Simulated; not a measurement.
The astatine ion At52+, 33 electrons, occupied as [Ar] 3d10 4s2 4p3. Calculated with a radial shooting solver on a logarithmic mesh with Libxc functionals: Dirac Kohn-Sham, exchange-only PBE, spin-unpolarised, spherical densities, point nucleus; open shells fill j = l - 1/2 first.

Normalised radial functions P(r) = r R(r) (large component), r in bohr:

```
   r/bohr * 3p1/2, o 3d5/2, + 4p1/2 (the largest magnitude, 2.69, reaches the edge; | marks zero, & curves that meet)
 0.001362                             o&
 0.001731                             o&
   0.0022                             o&
 0.002797                             o+*
 0.003528                             o+ *
 0.004485                             o +*
 0.005701                             o  +*
 0.007247                             o  +  *
  0.00914                             o   +  *
  0.01162                             o    +   *
  0.01477                             |o     +    *
  0.01878                             |o      +     *
  0.02387                             |  o     +      *
   0.0301                             |   o    +       *
  0.03827                             |      o+      *
  0.04865                             |    +    *o
  0.06185                            +| *             o
  0.07799                    * +      |                    o
  0.09915         *       +           |                        o
    0.126  *              +           |                          o
   0.1602  *                    +     |                        o
   0.2037         *                   |      +           o
   0.2569                 *           |          o     +
   0.3266                        *    |    o               +
   0.4151                            *| o             +
   0.5278                             &      +
   0.6656                             & +
   0.8461                             &
    1.076                             &
```

3p1/2: eigenvalue -6639.5 eV, 1 radial node at r = 0.0644 bohr, <r> = 0.153 bohr, 90 % of the charge inside 0.231 bohr. 3d5/2: eigenvalue -5443.7 eV, 0 radial nodes, <r> = 0.151 bohr, 90 % of the charge inside 0.232 bohr. 4p1/2: eigenvalue -3217.7 eV, 2 radial nodes at r = 0.0600, 0.180 bohr, <r> = 0.319 bohr, 90 % of the charge inside 0.457 bohr.

The calculation behind this took 0.09 s on one thread (processor not recorded).
